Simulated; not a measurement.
Isolated molecules relaxed with PBE0-D4/def2-TZVP; ΔE leaves out vibrations. CCSD(T)/CBS is the MP2 limit (def2-TZVPP, def2-QZVPP) plus CCSD(T) − MP2 in def2-TZVPP, frozen cores. DFT in def2-TZVPP. def2 core potentials past Kr. For Se, Te outer-core shells are correlated without core-valence functions, which leaves a few kJ/mol of doubt a bond. Scalar relativity is left out up to krypton. Each species was taken in one conformer, which may not be the lowest.

Reaction (ligand exchange at a B–Te bond): `OB(O)[TeH]` + `C[SeH]` → `C[Se]B(O)O` + H₂Te

```tsv
species	B2PLYP energy (Eh)
`OB(O)[TeH]`	-445.02629
`C[SeH]`	-2441.65545
`C[Se]B(O)O`	-2617.65917
H₂Te	-269.03126
```

Q: Work out ΔE.

A: ΔE = (-2617.65917) + (-269.03126) − (-445.02629) − (-2441.65545) = -0.00869 Eh = -22.8 kJ/mol. CCSD(T)/CBS gives -22.5 kJ/mol.

Largest T1 diagnostic among the species: 0.012.

Wall times of runs on species here: PBE0-D4/def2-TZVP vibrational analysis (3 runs), 1.5 to 92 s each. They ran on 2 threads (processor not recorded). Development build of the program.
